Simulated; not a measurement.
The program was given this input:
Input:
```yaml
crystal:
  periodic: [false, false, false]
  atoms:
    - {symbol: Ge, position_ang: [0.00000000, -0.00000000, 0.00000000]}
    - {symbol: H, position_ang: [-0.88971183, -1.24841201, 0.02427913]}
    - {symbol: H, position_ang: [-0.63613082, 1.39498595, 0.00780546]}
    - {symbol: H, position_ang: [1.52584266, -0.14657395, -0.03208459]}
basis:
  gaussian:
    orbitals: 6-311G__.json
hamiltonian:
  xc: hf
total_charge: 1
```
The basis file holds 6-311G** in the JSON format of the Basis Set Exchange.

**Question.** What is the computed number of basis functions (HF/6-311G** run with an electronic-structure code)?

**Answer.** 62

**Question.** What is the computed total energy (HF/6-311G**)?

**Answer.** -2076.7518 Eh
